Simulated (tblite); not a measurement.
Species: C6H10BClO.
Numbering: `[BH2:1]/[C:2]([O:3][CH3:4])=[C:5]([Cl:6])\[CH:7]=[CH:8]/[CH3:9]` (hydrogens: H10, H11 on B1; H12, H13, H14 on C4; H15 on C7; H16 on C8; H17, H18, H19 on C9)

Computed with GFN2-xTB (tblite), gas phase: L-BFGS steps from a force-field or distance-geometry start until the largest atomic force falls under 0.01 eV/Å.

At the end of the run (lengths in Å): C5–C7 1.435, B1–C2 1.533, C2–O3 1.378, C4–H12 1.090, C9–H18 1.087, C5–Cl6 1.729, B1–H11 1.166, C5–C7–C8 129.9°, C7–C8–C9 129.0°, C2–O3–C4 119.4°, O3–C2–C5 112.7°, B1–C2–O3–C4 5°, B1–C2–C5–Cl6 175°, C2–C5–C7–C8 167°, H15–C7–C5–C2 -13°, H10–B1–C2–O3 7°.

Question: These geometries were met on the way; a selection of coordinates is given. Order them by energy above the end point, lowest first.
A. C5–C7 1.454, B1–C2 1.536, C2–O3 1.377, C4–H12 1.089, C9–H18 1.087, C5–Cl6 1.726, B1–H11 1.166, C5–C7–C8 125.8°, C7–C8–C9 125.9°, C2–O3–C4 118.3°, O3–C2–C5 114.0°, B1–C2–O3–C4 1°, B1–C2–C5–Cl6 177°, C2–C5–C7–C8 132°, H15–C7–C5–C2 -48°, H10–B1–C2–O3 -2°
B. C5–C7 1.472, B1–C2 1.548, C2–O3 1.383, C4–H12 1.095, C9–H18 1.075, C5–Cl6 1.747, B1–H11 1.170, C5–C7–C8 125.6°, C7–C8–C9 124.8°, C2–O3–C4 122.0°, O3–C2–C5 115.7°, B1–C2–O3–C4 1°, B1–C2–C5–Cl6 179°, C2–C5–C7–C8 130°, H15–C7–C5–C2 -48°, H10–B1–C2–O3 -2°
C. C5–C7 1.451, B1–C2 1.536, C2–O3 1.378, C4–H12 1.089, C9–H18 1.087, C5–Cl6 1.734, B1–H11 1.170, C5–C7–C8 126.0°, C7–C8–C9 126.3°, C2–O3–C4 119.5°, O3–C2–C5 113.2°, B1–C2–O3–C4 -1°, B1–C2–C5–Cl6 172°, C2–C5–C7–C8 139°, H15–C7–C5–C2 -42°, H10–B1–C2–O3 6°
D. C5–C7 1.460, B1–C2 1.536, C2–O3 1.383, C4–H12 1.089, C9–H18 1.087, C5–Cl6 1.729, B1–H11 1.167, C5–C7–C8 127.0°, C7–C8–C9 125.0°, C2–O3–C4 120.2°, O3–C2–C5 115.2°, B1–C2–O3–C4 3°, B1–C2–C5–Cl6 178°, C2–C5–C7–C8 129°, H15–C7–C5–C2 -49°, H10–B1–C2–O3 -4°
E. C5–C7 1.486, B1–C2 1.581, C2–O3 1.424, C4–H12 1.119, C9–H18 1.116, C5–Cl6 1.757, B1–H11 1.191, C5–C7–C8 124.2°, C7–C8–C9 124.0°, C2–O3–C4 124.0°, O3–C2–C5 117.0°, B1–C2–O3–C4 0°, B1–C2–C5–Cl6 180°, C2–C5–C7–C8 131°, H15–C7–C5–C2 -47°, H10–B1–C2–O3 -1°

Answer: C (0.029 eV), A (0.050 eV), D (0.082 eV), B (0.143 eV), E (0.310 eV).

```json
{"step": "37", "E above end (eV)": "0.029", "rms distance from the end, all atoms (Å)": "0.435", "largest force (eV/Å)": "0.126", "rms shift of all bonds from the end (Å)": "0.005"}
{"step": "16", "E above end (eV)": "0.050", "rms distance from the end, all atoms (Å)": "0.477", "largest force (eV/Å)": "0.077", "rms shift of all bonds from the end (Å)": "0.006"}
{"step": "5", "E above end (eV)": "0.082", "rms distance from the end, all atoms (Å)": "0.484", "largest force (eV/Å)": "0.285", "rms shift of all bonds from the end (Å)": "0.007"}
{"step": "2", "E above end (eV)": "0.143", "rms distance from the end, all atoms (Å)": "0.488", "largest force (eV/Å)": "0.605", "rms shift of all bonds from the end (Å)": "0.013"}
{"step": "0", "E above end (eV)": "0.310", "rms distance from the end, all atoms (Å)": "0.491", "largest force (eV/Å)": "1.932", "rms shift of all bonds from the end (Å)": "0.026"}
```

Rows stand in the order of the answer.

Run time: the GFN2-xTB geometry optimisation behind this (19 atoms in its input) took 2.2 s (wall time) on one thread of Arm Neoverse N1, with a peak memory of 0.18 GiB. The host was shared, so the time is rough.
